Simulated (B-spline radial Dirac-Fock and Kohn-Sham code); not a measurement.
## Relativistic shifts of the levels of Am⁷⁷⁺

System: americium as Am⁷⁷⁺ in the configuration [Ne] 3s2 3p6.

Both columns are ΔSCF binding energies of the configuration average from an atomic code on a B-spline grid: non-relativistic Hartree-Fock with a point nucleus, and Dirac-Fock with a finite nucleus and the Coulomb interaction alone, averaged over the two j levels with weights 2j+1.

| shell | Hartree-Fock (eV) | Dirac-Fock (eV) | shift (eV) | shift (%) |
| --- | --- | --- | --- | --- |
| 1s | 114726.7 | 132749.2 | +18022.58 | +15.71 |
| 2s | 25446.2 | 30658.3 | +5212.15 | +20.48 |
| 2p | 24889.4 | 26812.1 | +1922.74 | +7.73 |
| 3s | 10446.4 | 12046.0 | +1599.67 | +15.31 |
| 3p | 10204.2 | 10910.3 | +706.15 | +6.92 |

Relativity binds 1s, 2s, 2p, 3s, 3p more strongly, among those listed most of all 2s in relative terms.

Values without a named source are computed, but for edge energies of neutral atoms, which are taken from tables.
